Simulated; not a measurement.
Species: CF$_{2}$ (charge 0, triplet). 
Structure (B3LYP-D3(BJ)/def2-TZVP minimum search):
```
C
F 1 1.3178
F 1 1.3178 2 119.61
```
Charge 0, spin multiplicity 3.

Quantity: vertical ionisation energy (to the doublet state of charge +1; each state is the SCF solution reached for its spin), in eV. Frozen core in correlated methods unless marked; unrestricted references for open shells; no spin-orbit coupling. Non-relativistic. CBS marks a two-point X^-3 extrapolation of the correlation energy; Hartree-Fock from the larger set. [CCSD(T)-MP2]/basis is that difference in the basis named.

| level | program | vertical ionisation energy (eV) |
|---|---|---|
| HF/aug-cc-pVDZ | unnamed code | 9.84 |
| HF/aug-cc-pVTZ | unnamed code | 9.79 |
| HF/aug-cc-pVQZ | unnamed code | 9.79 |
| SVWN5/def2-TZVPD | unnamed code | 9.38 |
| PBE/def2-TZVPD | unnamed code | (withheld) |
| r2SCAN/def2-TZVPD | unnamed code | 9.59 |
| PBE0/def2-TZVPD | unnamed code | (withheld) |
| BHLYP/def2-TZVPD | unnamed code | 9.84 |
| wB97X-V/def2-TZVPD | unnamed code | 9.46 |
| RI-MP2/aug-cc-pVQZ | unnamed code | (withheld) |
| SCS-MP2/aug-cc-pVDZ | unnamed code | 9.34 |
| CCSD/aug-cc-pVDZ | unnamed code | 9.50 |
| CCSD(T)/aug-cc-pVDZ | unnamed code | (withheld) |
| CCSD(T)/aug-cc-pVTZ | unnamed code | (withheld) |
| RI-MP2/CBS(aug-cc-pVTZ,aug-cc-pVQZ)+[CCSD(T)-MP2]/aug-cc-pVTZ | unnamed code | 9.54 |

**Question.** Fill in the missing entries.

**Answer.** 
- PBE/def2-TZVPD, vertical ionisation energy (eV): 9.26
- PBE0/def2-TZVPD, vertical ionisation energy (eV): 9.65
- RI-MP2/aug-cc-pVQZ, vertical ionisation energy (eV): 9.52
- CCSD(T)/aug-cc-pVDZ, vertical ionisation energy (eV): 9.36
- CCSD(T)/aug-cc-pVTZ, vertical ionisation energy (eV): 9.47
